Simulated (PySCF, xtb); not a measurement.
Al(H)(F)2(OH2) (AlF2H3O), SMILES O.[F][AlH][F] (of its parts, which are bonded in the computed structure), neutral, multiplicity 1.

Harmonic wavenumbers (cm⁻¹) from GFN2-xTB run with xtb at its own minimum, in rising order: 71, 155, 166, 194, 282, 319, 368, 567, 633, 666, 821, 1403, 2027, 3517, 3529.

**Question.** What does B3LYP-D3(BJ)/def2-SVP run with PySCF 2.14.0 give at its own minimum? (Estimate from the structure and the level; the computed values follow.)

**Answer.** 117, 205, 258, 273, 434, 572, 610, 621, 701, 761, 904, 1602, 2010, 3724, 3811. Paired by order, the mean absolute difference is 128 cm⁻¹ and the zero-point energies are 21.0 and 23.7 kcal/mol.
